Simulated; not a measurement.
Q: All-electron atom: No37+ in [Kr] 4d10 4f14 5s2 5p3 (the NIST ground configuration). Calculated with a radial shooting solver on a logarithmic mesh with Libxc functionals: Dirac Kohn-Sham, relativistic LDA (MacDonald-Vosko exchange, VWN5 correlation), spin-unpolarised, spherical densities, finite nucleus; open shells fill j = l - 1/2 first; Fermi nuclear charge, rms radius 5.9 fm (estimated from 0.836 A^(1/3) + 0.57 fm). Some entries of the table are withheld. Estimate them.

orbital  occ.  eigenvalue (eV)  <r> (bohr)
1s1/2       2        -149462.4     0.01169
2s1/2       2        -30096.28     0.04810
2p1/2       2        -29219.71         (1)
2p3/2       4        -22845.46         (2)
3s1/2       2        -8736.373      0.1257
3p1/2       2        -8326.366         (3)
3p3/2       4        -6810.383         (4)
3d3/2       4        -6170.868      0.1179
3d5/2       6        -5881.354      0.1238
4s1/2       2        -3196.876      0.2687
4p1/2       2        -3003.723      0.2648
4p3/2       4        -2577.863      0.3025
4d3/2       4        -2274.308      0.2939
4d5/2       6        -2197.792      0.3043
4f5/2       6              (5)      0.2826
4f7/2       8              (6)      0.2874
5s1/2       2              (7)      0.5096
5p1/2       2        -1461.269      0.5160
5p3/2       1        -1319.052      0.5703

A: 
(1) 2p1/2 <r> (bohr): 0.03828
(2) 2p3/2 <r> (bohr): 0.04989
(3) 3p1/2 <r> (bohr): 0.1172
(4) 3p3/2 <r> (bohr): 0.1378
(5) 4f5/2 eigenvalue (eV): -1798.108
(6) 4f7/2 eigenvalue (eV): -1775.866
(7) 5s1/2 eigenvalue (eV): -1547.929

The run behind this needed 0.12 s of wall time on one thread (processor not recorded).
